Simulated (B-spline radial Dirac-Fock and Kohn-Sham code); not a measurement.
**Atomic SCF run for Rf⁴⁺**

ΔSCF core binding energies without Breit or QED terms, calculated with a B-spline atomic structure program. Keys: rel is the Hamiltonian (dirac, or spin-free x2c and nr, where L3 and M5 stand for the whole 2p and 3d shells), method is hf or an exchange,correlation pair (spin-unpolarised, also for the hole states), nuc the nuclear model, radius_factor scales its radius, rmax is the box in bohr, h the logarithmic mesh step, order the B-spline order, points the quadrature points per cell, c_factor scales the speed of light, and damp, ndamp, maxit and tol steer the iteration. The run stops when the commutator error falls below 10·tol·max(1, Z/10), or the numerical noise floor, and the energy has settled to about 1e-8 Ha; the virial ratio is −V/T.

Input (task.json):

```json
{"items": [{"Z": 104, "q": 4, "cfg": [[1, 0, 2], [2, 0, 2], [2, 1, 6], [3, 0, 2], [3, 1, 6], [3, 2, 10], [4, 0, 2], [4, 1, 6], [4, 2, 10], [4, 3, 14], [5, 0, 2], [5, 1, 6], [5, 2, 10], [5, 3, 14], [6, 0, 2], [6, 1, 6]], "A": 267, "rrms": 5.9532, "do": "settings", "holes": ["K", "L3", "M5"],
  "settings": [{"rel": "dirac", "method": "hf", "nuc": "fermi", "radius_factor": 1.0, "rmax": 45.0, "h": 0.3, "order": 8, "points": 2, "c_factor": 1.0, "maxit": 74, "damp": 0.5, "ndamp": 3, "tol": 1e-08}]}]}
```

Command: `python xray2_run.py task.json out`

Ground-state iterations:

```
iter   energy (Ha)        error
   1   -38679.82610103  6.19e+00
   2   -38687.17630640  3.98e-01
   3   -38689.12366311  1.48e-01
   4   -38689.20892410  6.10e-02
   5   -38689.22051630  1.66e-02
   6   -38689.22152548  1.22e-03
   7   -38689.22153855  3.48e-04
   8   -38689.22154038  1.83e-04
   9   -38689.22154087  3.26e-06
  10   -38689.22154087  8.92e-07
```

The ground state converged in 10 iterations, with total energy -38689.22154 Ha, virial ratio 1.75462 and highest orbital energy -64.32 eV. ΔSCF binding energies: K (1s) 157989.1 eV, L3 (2p3/2) 23006.5 eV, M5 (3d5/2) 5071.4 eV.

Q: One setting is unsound. Which, and why?

A: points is too small to integrate the splines. With the default settings (Dirac Hartree-Fock): The ground state converged in 10 iterations, with total energy -38690.10884 Ha, virial ratio 1.75449 and highest orbital energy -64.42 eV. ΔSCF binding energies: K (1s) 157990.6 eV, L3 (2p3/2) 23006.3 eV, M5 (3d5/2) 5071.6 eV.
